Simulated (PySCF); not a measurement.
N2O, triplet (typed; the unrestricted solution is spin-contaminated), geometry from GFN2-xTB (a higher spin typed on purpose: for a closed-shell molecule this is an excited state).

The PySCF input:
```python
from pyscf import gto, scf, solvent

mol = gto.M(
    atom='''
N    -1.11073356   -0.21234383    0.02998486
N    -0.06984713    0.37123368   -0.09875693
O     1.03300810   -0.13902863    0.06017555
''',
    basis='aug-cc-pvdz',
    spin=2,
    verbose=4,
)

mf = scf.UHF(mol)
mf = mf.PCM()
mf.with_solvent.method = 'IEF-PCM'
mf.with_solvent.eps = 19.264
mf.with_solvent.r_probe = 0.5
mf.kernel()
```

Q: Predict the Mulliken (on the basis functions themselves) charges in atom order from HF/aug-cc-pVDZ, IEF-PCM(2-propanol) (PySCF).

A: N1 -0.05, N2 0.43, O3 -0.38

Q: What HOMO energy does HF/aug-cc-pVDZ, IEF-PCM(2-propanol) give?

A: -12.55 eV

Q: Give the total energy at the level HF/aug-cc-pVDZ, IEF-PCM(2-propanol).

A: -183.651317 Ha

Q: Give the dipole moment at the level HF/aug-cc-pVDZ, IEF-PCM(2-propanol).

A: 0.62 D

Q: What is the computed number of basis functions (HF/aug-cc-pVDZ, IEF-PCM(2-propanol))?

A: 69

Q: Predict the <S^2> from HF/aug-cc-pVDZ, IEF-PCM(2-propanol).

A: 2.163

These values belong to the state on which the SCF converged, which isn't shown to be the lowest.
